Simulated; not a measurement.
Gas-phase electronic energies from the program, PBE0-D4/def2-TZVP geometries. CCSD(T)/CBS is the MP2 limit (def2-TZVPP, def2-QZVPP) plus CCSD(T) − MP2 in def2-TZVPP, frozen cores. This one scheme is used for every species. Functionals use def2-TZVPP. B3LYP here is the variant with VWN-RPA as its local correlation; programs differ in this. Each species was taken in one conformer, which may not be the lowest.

Reaction (ligand exchange at the Al–O bond): `C[O][Al]([OH])[O][SiH3]` + HCl → `C[O][Al]([OH])[Cl]` + `O[SiH3]`

Q: Is it downhill or uphill in electronic energy at CCSD(T)/CBS, and by how much? (Estimate.)

A: Computed: Downhill: ΔE = -3.2 kJ/mol.

Q: What do these levels give: PBE-D4, B97M-V, PBE0-D4, B3LYP-D4, PBE, B3LYP, MP2/def2-SVP, HF/def2-TZVPP, CCSD(T)/def2-TZVPP, HF/def2-QZVPP, MP2/CBS(def2), CCSD/CBS(def2)? (Best estimate.)

A: The calculation gave: PBE-D4 -10.7, B97M-V -5.5, PBE0-D4 -9.5, B3LYP-D4 -0.6, PBE -12.6, B3LYP -3.3, MP2/def2-SVP 2.8, HF/def2-TZVPP -1.4, CCSD(T)/def2-TZVPP 0.4, HF/def2-QZVPP 0.6, MP2/CBS(def2) -6.3, CCSD/CBS(def2) -2.0 kJ/mol.

Largest T1 diagnostic among the species: 0.012.

Leaving LDA and LC-ωPBE aside and taking each functional with its dispersion term where it has one, the values, not all of them listed here, spread over 12.4 kJ/mol, from PBE-D4 to CAM-B3LYP-D4. LDA lies +4.3 kJ/mol from PBE without D4. At CCSD(T), def2-SVP lies +8.3 kJ/mol from the extrapolated value and def2-TZVPP +3.5 kJ/mol.

Wall-clock times of runs on species here (2 to 13 atoms): CCSD(T)/def2-QZVPP single point, 0.95 s on 2 threads; PBE0-D4/def2-TZVP vibrational analysis (4 runs), 1.5 to 93 s each on 2 to 4 threads, plus one NVIDIA H100 GPU for one of the runs. They ran on AMD EPYC 7R13 or Intel Xeon at 2.6 GHz (where recorded). Some hosts and some GPUs were shared with other jobs. The program was a development build.
